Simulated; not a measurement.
Initial-state core-level shifts of the mendelevium ion Md+ when its valence configuration changes from [Rn] 5f13 7s1. Method: Dirac Kohn-Sham, BLYP, spin-unpolarised, spherical densities, finite nucleus; open shells fill j = l - 1/2 first; Fermi nuclear charge, rms radius 5.89 fm (estimated from 0.836 A^(1/3) + 0.57 fm); computed with a radial shooting solver on a logarithmic mesh with Libxc functionals. Shifts are changes of the shell-averaged eigenvalues in eV (positive: less bound); the change of the density at the nucleus, which sets a Mossbauer isomer shift, is in e/bohr^3, on a base of 1.329e+07.

valence	1s	2p	3p	4f	density at nucleus
5f12.5 7s1 7p0.5	-3.738	-3.879	-4.026	-4.039	+154
5f13 7p1	-1.191	-1.180	-1.171	-1.174	-315
5f12.5 7s1.5	-3.144	-3.289	-3.439	-3.451	+316
5f12 7s1 7p1	-7.655	-7.956	-8.271	-8.289	+328
5f11 6d1 7s1 7p1	-13.111	-13.697	-14.438	-14.450	+594
5f11.5 7s2 7p0.5	-10.614	-11.098	-11.602	-11.615	+904
5f12 6d1 7s1	-5.127	-5.363	-5.709	-5.727	+230
5f13 6d1	+0.891	+0.945	+0.927	+0.928	-350
5f12 7s2	-6.502	-6.809	-7.129	-7.145	+678

Run times: 10 timed runs behind this needed 0.18 to 0.2 s of wall time each (median 0.2 s), on one thread (processor not recorded).
